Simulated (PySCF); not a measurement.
## How the method moves the adiabatic energies of losing or gaining an electron of 2-methylaziridine

Structure: `C[C@@H]1CN1` (C3H7N).

All levels share the PBE0-D3(BJ)/def2-SVP structures and the PBE0-D3(BJ)/def2-SVP thermal terms; only the single-point energies (PySCF) change. Values are adiabatic energies of losing or gaining an electron (0 K, eV).

```jsonl
{"level": "TPSS-D3(BJ)/aug-pcseg-1 (grid 3)", "ionisation energy to the radical cation": "8.62"}
{"level": "ωB97X-D3(BJ)/ma-def2-TZVP", "ionisation energy to the radical cation": "8.89"}
```

The spread: 0.27 eV, from 8.62 to 8.89.

---

# How the method moves the adiabatic energies of losing or gaining an electron of pyridazine

Structure: `c1ccnnc1` (C4H4N2).

All levels share the PBE0-D3(BJ)/def2-SVP structures and the PBE0-D3(BJ)/def2-SVP thermal terms; only the single-point energies (PySCF) change. Values are adiabatic energies of losing or gaining an electron (0 K, eV).

Measured (NIST Chemistry WebBook): adiabatic ionisation energy 8.74 eV.

```tsv
level	ionisation energy to the radical cation	time
OPBE/aug-cc-pVDZ	8.26	120 s
BHandHLYP/6-311++G(2d,2p)	8.56	69 s
ωB97X-D3(BJ)/ma-def2-TZVP	8.63	–
```

Times are wall times for all single points of a level on 1 thread of Intel Xeon Platinum 8259CL @ 2.50GHz, a shared host; the dash marks the run that also made the structures. OPBE ran on a slower path of this set-up, which computes the density-fitting integrals anew in every SCF cycle while the other levels store them. So the times needn't show the usual order of cost, and those levels read slower than they are.

The spread: 0.36 eV, from 8.26 to 8.63.

Differences come from unrounded values, so a last digit can differ from that of the printed terms.

---

# How the method moves the adiabatic energies of losing or gaining an electron of styrene

Structure: `C=Cc1ccccc1` (C8H8).

All levels share the PBE0-D3(BJ)/def2-SVP structures and the PBE0-D3(BJ)/def2-SVP thermal terms; only the single-point energies (PySCF) change. Values are adiabatic energies of losing or gaining an electron (0 K, eV).

Measured (NIST Chemistry WebBook): adiabatic ionisation energy 8.46 eV.

| level | ionisation energy to the radical cation |
| --- | --- |
| TPSS/cc-pVDZ (grid 3) | 7.88 |
| ωB97X-D3(BJ)/ma-def2-TZVP | 8.29 |

The spread: 0.40 eV, from 7.88 to 8.29.

Differences come from unrounded values, so a last digit can differ from that of the printed terms.
